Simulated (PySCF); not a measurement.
PySCF input (PW6B95/def2-TZVPD):

```python
from pyscf import gto, scf, dft

mol = gto.M(
    atom='''
    Na   -0.63922233   -0.48601573   -0.51518672
    O     0.71161054    0.53681843    0.57326082
    H     1.33856133    1.05162562    1.08096734
    ''',
    basis='def2-tzvpd',
    charge=-1,
    spin=1,
    verbose=4,
)

mf = dft.UKS(mol, xc='pw6b95').density_fit(auxbasis='def2-universal-jkfit')
mf.grids.level = 3
mf.conv_tol = 1e-9
mf.max_cycle = 100
mf.max_memory = 1500
mf.kernel()
if not mf.converged:
    mf = mf.newton()
    mf.kernel(mf.make_rdm1())
for _ in range(2):
    mo, _, stable, _ = mf.stability(return_status=True)
    if stable:
        break
    mf.kernel(mf.make_rdm1(mo, mf.mo_occ))
mf.analyze()
```

From its output:

```
  HOMO = 0.0308320282634  LUMO = 0.101588093114  gap/eV = 1.92537
cycle= 22 E= -238.42897229228  delta_E= -4.74e-08  |g|= 0.000111  |ddm|= 0.00267
  alpha nocc = 11  HOMO = 0.0308318835206904  LUMO = 0.105260784236958
  beta  nocc = 10  HOMO = -0.0683566364228885  LUMO = 0.101588012883852
  HOMO = 0.0308318835207  LUMO = 0.101588012884  gap/eV = 1.92537
cycle= 23 E= -238.428972299432  delta_E= -7.15e-09  |g|= 4.21e-05  |ddm|= 0.0011
  alpha nocc = 11  HOMO = 0.0308320671225104  LUMO = 0.105260751233905
  beta  nocc = 10  HOMO = -0.0683570628800182  LUMO = 0.101588281343729
  HOMO = 0.0308320671225  LUMO = 0.101588281344  gap/eV = 1.92537
cycle= 24 E= -238.428972299903  delta_E= -4.72e-10  |g|= 2.34e-05  |ddm|= 0.00016
  alpha nocc = 11  HOMO = 0.0308322118922746  LUMO = 0.105260929524666
  beta  nocc = 10  HOMO = -0.0683501621297644  LUMO = 0.10158888540912
  HOMO = 0.0308322118923  LUMO = 0.101588885409  gap/eV = 1.92539
Extra cycle  E= -238.428972289323  delta_E= 1.06e-08  |g|= 0.000192  |ddm|= 0.000802
SCF not converged.
SCF energy = -238.428972289323 after 100 cycles  <S^2> = 0.75012579  2S+1 = 2.0001258
uhf_internal: lowest eigs of H = [0.07532551 0.07721053 0.08342548]
<class 'pyscf.df.df_jk.DFUKS'> wavefunction is stable in the internal stability analysis
**** SCF Summaries ****
Total Energy =                        -238.428972289322530
Nuclear Repulsion Energy =              29.506694894267465
One-electron Energy =                 -395.810304026424546
```

Convergence was not reached.
